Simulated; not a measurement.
Two isomers of C2H8OSSi: A = `[SiH3]OCCS`, B = `CO[SiH2]CS`.

Computed with an electronic-structure code on PBE0-D4/def2-TZVP structures; ΔE is electronic, products minus reactants. CCSD(T)/CBS adds triple-zeta CCSD(T) − MP2 to the extrapolated MP2 energy (def2 sets, frozen cores). Functionals use def2-TZVPP. B3LYP here is the variant with VWN-RPA as its local correlation; programs differ in this. Each species was taken in one conformer, which may not be the lowest.

A:

```xyz
13

Si    1.450    1.107    1.501
O     0.968    0.081    0.309
C    -0.353    0.059   -0.188
C    -0.444   -0.992   -1.271
S    -2.085   -1.074   -2.022
H     1.264    2.525    1.085
H     0.657    0.880    2.742
H     2.882    0.823    1.744
H    -0.634    1.036   -0.600
H    -1.062   -0.176    0.618
H    -0.151   -1.969   -0.884
H     0.238   -0.743   -2.086
H    -2.731   -1.557   -0.948
```

B:

Z-matrix (Å, degrees):
```
C
O 1 1.408
H 1 1.096 2 111.4
H 1 1.096 2 111.5 3 -121.5
H 1 1.091 2 108.3 3 119.2
Si 2 1.645 1 123.3 3 63.8
C 6 1.864 2 106.0 1 174.5
H 6 1.493 2 110.0 1 -65.6
H 6 1.489 2 110.5 1 54.5
S 7 1.813 6 111.4 2 -56.1
H 7 1.093 6 108.8 2 -172.6
H 7 1.092 6 112.0 2 68.8
H 10 1.343 7 96.7 6 45.6
```

Which isomer does CCSD(T)/CBS put lower? Give the gap. (Estimate.)

Computed: B, by 6.8 kcal/mol.

Give E(B) − E(A) in kcal/mol with CCSD(T)/def2-SVP, HF/def2-TZVPP, B3LYP, BLYP-D4, ωB97M-V, PBE0-D4, MP2/def2-TZVPP. (Best estimate.)

Computed: CCSD(T)/def2-SVP -3.5, HF/def2-TZVPP -4.9, B3LYP -6.6, BLYP-D4 -7.5, ωB97M-V -7.3, PBE0-D4 -7.4, MP2/def2-TZVPP -6.8. None reverses the order clearly.

Does the order hold for the free energy at 298.15 K (harmonic terms from PBE0-D4)? (Best estimate.)

Computed: Yes: G(B) − G(A) = -6.1 kcal/mol, for one conformer each. Modes under 60 cm⁻¹, often nearly free rotors, make the harmonic entropy too high.

Largest T1 diagnostic: 0.011.

Leaving LDA and LC-ωPBE aside and taking each functional with its dispersion term where it has one, the values, not all of them listed here, spread over 1.0 kcal/mol, from PBE-D4 to ωB97X-V. At CCSD(T), def2-SVP lies +3.2 kcal/mol from the extrapolated value and def2-TZVPP +0.4 kcal/mol.

Wall times of runs on species here (13 atoms): BLYP-D4/def2-TZVPP single point (2 runs), 2.4 to 3 s each; LC-wPBE/def2-TZVPP single point (2 runs), 3.2 to 4.1 s each; CCSD(T)/def2-SVP single point (2 runs), 6.5 to 9.6 s each; B97M-V/def2-TZVPP single point (2 runs), 12 to 15 s each; PBE0-D4/def2-TZVP relaxation (2 runs), 29 to 37 s each; CCSD(T)/def2-TZVPP single point (2 runs), 4 to 5.9 min each. They ran on 4 threads (processor not recorded). The program was a development build.
